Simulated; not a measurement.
Cd IV, 45 electrons, occupied as [Kr] 4d9. Calculated with a radial shooting solver on a logarithmic mesh with Libxc functionals: Dirac Kohn-Sham, PBE, spin-unpolarised, spherical densities, finite nucleus; open shells are shared between the two j in proportion to 2j + 1; Fermi nuclear charge, rms radius 4.6087 fm.

X-ray form factor f0, the Fourier transform of the density (f0(0) = 45):

sin(theta)/lambda (1/angstrom),f0 (electrons)
0.05,44.529
0.1,43.185
0.15,41.153
0.2,38.678
0.25,36.008
0.3,33.347
0.4,28.570
0.5,24.839
0.6,22.081
0.8,18.390
1,15.677
1.25,12.664
1.5,10.102
2,6.882

The calculation behind this took 0.13 s of wall time on one thread (processor not recorded).
